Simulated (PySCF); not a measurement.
PySCF input (CCSD(T)/cc-pVDZ):

```python
from pyscf import gto, scf, mp, cc as ccmod

mol = gto.M(
    atom='''
    Al    0.00014859   -0.10214327    0.06835206
    C    -0.00216366    1.48733853   -0.99529469
    H    -0.73084970    2.18583221   -0.57908772
    H    -0.27443525    1.22291216   -2.01903874
    H     0.99752483    1.92570497   -0.97157135
    F     0.00209004   -1.43673534    0.96143213
    ''',
    basis='cc-pvdz',
    charge=1,
    spin=0,
    verbose=4,
)

mf = scf.RHF(mol)
mf.conv_tol = 1e-10
mf.max_cycle = 100
mf.kernel()
mp2 = mp.MP2(mf, frozen=7).run()
cc = ccmod.CCSD(mf, frozen=7)
cc.max_cycle = 100
cc.kernel()
et = cc.ccsd_t()
print(f'E(CCSD(T)) = {cc.e_tot + et:.9f}')
```

Output:

```
PySCF version 2.14.0

[INPUT] verbose = 4
[INPUT] num. atoms = 6
[INPUT] num. electrons = 30
[INPUT] charge = 1
[INPUT] spin (= nelec alpha-beta = 2S) = 0
[INPUT] symmetry False subgroup None
[INPUT] Mole.unit = angstrom
[INPUT] Symbol           X                Y                Z      unit          X                Y                Z       unit  Magmom
[INPUT]  1 Al     0.000148590000  -0.102143270000   0.068352060000 AA    0.000280794405  -0.193022805768   0.129166673450 Bohr   0.0
[INPUT]  2 C     -0.002163660000   1.487338530000  -0.995294690000 AA   -0.004088724827   2.810662476213  -1.880834377334 Bohr   0.0
[INPUT]  3 H     -0.730849700000   2.185832210000  -0.579087720000 AA   -1.381105771221   4.130624231153  -1.094317192899 Bohr   0.0
[INPUT]  4 H     -0.274435250000   1.222912160000  -2.019038740000 AA   -0.518607461427   2.310969056800  -3.815430253487 Bohr   0.0
[INPUT]  5 H      0.997524830000   1.925704970000  -0.971571350000 AA    1.885048731153   3.639054990014  -1.836003761974 Bohr   0.0
[INPUT]  6 F      0.002090040000  -1.436735340000   0.961432130000 AA    0.003949603189  -2.715036306084   1.816843413057 Bohr   0.0

nuclear repulsion = 89.7334001575812
number of shells = 24
number of NR pGTOs = 114
number of NR cGTOs = 61
basis = cc-pvdz
ecp = {}

******** <class 'pyscf.scf.hf.RHF'> ********
method = RHF
initial guess = minao
damping factor = 0
level_shift factor = 0
DIIS = <class 'pyscf.scf.diis.CDIIS'>
diis_start_cycle = 1
diis_space = 8
diis_damp = 0
SCF conv_tol = 1e-10
SCF conv_tol_grad = None
SCF max_cycles = 100
direct_scf = True
direct_scf_tol = 1e-13
Set gradient conv threshold to 1e-05
Initial guess from minao.
init E= -381.01932563975
  HOMO = -0.402033917816393  LUMO = -0.069083934019357  gap/eV = 9.06003
cycle= 1 E= -380.678234963693  delta_E= 0.341  |g|= 0.56  |ddm|= 1.82
  HOMO = -0.74025827704025  LUMO = -0.213013083407221  gap/eV = 14.34707
cycle= 2 E= -380.740708433213  delta_E= -0.0625  |g|= 0.378  |ddm|= 0.695
  HOMO = -0.713557994158827  LUMO = -0.188538410153621  gap/eV = 14.28651
cycle= 3 E= -380.76436969598  delta_E= -0.0237  |g|= 0.0423  |ddm|= 0.199
  HOMO = -0.700834418604716  LUMO = -0.174173343997703  gap/eV = 14.33118
cycle= 4 E= -380.765126078609  delta_E= -0.000756  |g|= 0.0107  |ddm|= 0.0553
  HOMO = -0.704497307980009  LUMO = -0.175714934182506  gap/eV = 14.38890
cycle= 5 E= -380.765182412158  delta_E= -5.63e-05  |g|= 0.00371  |ddm|= 0.0132
  HOMO = -0.704035222012527  LUMO = -0.175794070817447  gap/eV = 14.37417
cycle= 6 E= -380.765189803343  delta_E= -7.39e-06  |g|= 0.00101  |ddm|= 0.00457
  HOMO = -0.704293997971498  LUMO = -0.175948426461869  gap/eV = 14.37702
cycle= 7 E= -380.765190972625  delta_E= -1.17e-06  |g|= 0.000317  |ddm|= 0.00235
  HOMO = -0.704305209320646  LUMO = -0.175976920196957  gap/eV = 14.37655
cycle= 8 E= -380.765191063104  delta_E= -9.05e-08  |g|= 4.77e-05  |ddm|= 0.000712
  HOMO = -0.704298421203203  LUMO = -0.175977122477856  gap/eV = 14.37635
cycle= 9 E= -380.765191064865  delta_E= -1.76e-09  |g|= 1e-05  |ddm|= 0.00011
  HOMO = -0.704298013997589  LUMO = -0.175977305179125  gap/eV = 14.37634
cycle= 10 E= -380.765191064931  delta_E= -6.68e-11  |g|= 2.01e-06  |ddm|= 2.17e-05
  HOMO = -0.704297920752242  LUMO = -0.175977096035631  gap/eV = 14.37634
Extra cycle  E= -380.765191064933  delta_E= -1.36e-12  |g|= 9.03e-07  |ddm|= 2.76e-06
converged SCF energy = -380.765191064933

******** <class 'pyscf.mp.mp2.RMP2'> ********
nocc = 8, nmo = 54
frozen orbitals 7
E(RMP2) = -381.145594430062  E_corr = -0.380403365129693
E(SCS-RMP2) = -381.140301169108  E_corr = -0.375110104175766
E_corr(same-spin) = -0.093893000745999
E_corr(oppo-spin) = -0.286510364383694

******** <class 'pyscf.cc.ccsd.CCSD'> ********
CC2 = 0
CCSD nocc = 8, nmo = 54
frozen orbitals 7
max_cycle = 100
direct = 0
conv_tol = 1e-07
conv_tol_normt = 1e-05
diis_space = 6
diis_start_cycle = 0
diis_start_energy_diff = 1e+09
Init t2, MP2 energy = -381.145594428504  E_corr(MP2) -0.380403363571279
Init E_corr(CCSD) = -0.380403363571638
cycle = 1  E_corr(CCSD) = -0.389077358672629  dE = -0.0086739951  norm(t1,t2) = 0.0575917
cycle = 2  E_corr(CCSD) = -0.399067428846109  dE = -0.00999007017  norm(t1,t2) = 0.0190874
cycle = 3  E_corr(CCSD) = -0.399336111727645  dE = -0.000268682882  norm(t1,t2) = 0.0121982
cycle = 4  E_corr(CCSD) = -0.401228568072106  dE = -0.00189245634  norm(t1,t2) = 0.00457304
cycle = 5  E_corr(CCSD) = -0.401219862654483  dE = 8.70541762e-06  norm(t1,t2) = 0.000899734
cycle = 6  E_corr(CCSD) = -0.401148170938316  dE = 7.16917162e-05  norm(t1,t2) = 0.000360048
cycle = 7  E_corr(CCSD) = -0.401141801981682  dE = 6.36895663e-06  norm(t1,t2) = 6.73052e-05
cycle = 8  E_corr(CCSD) = -0.401143056651204  dE = -1.25466952e-06  norm(t1,t2) = 2.69644e-05
cycle = 9  E_corr(CCSD) = -0.401143880999587  dE = -8.24348383e-07  norm(t1,t2) = 9.67183e-06
cycle = 10  E_corr(CCSD) = -0.401143840085469  dE = 4.09141179e-08  norm(t1,t2) = 2.83233e-06
CCSD converged
E(CCSD) = -381.1663349050182  E_corr = -0.4011438400854693
CCSD(T) correction = -0.00901144918975508
E(CCSD(T)) = -381.175346354
```
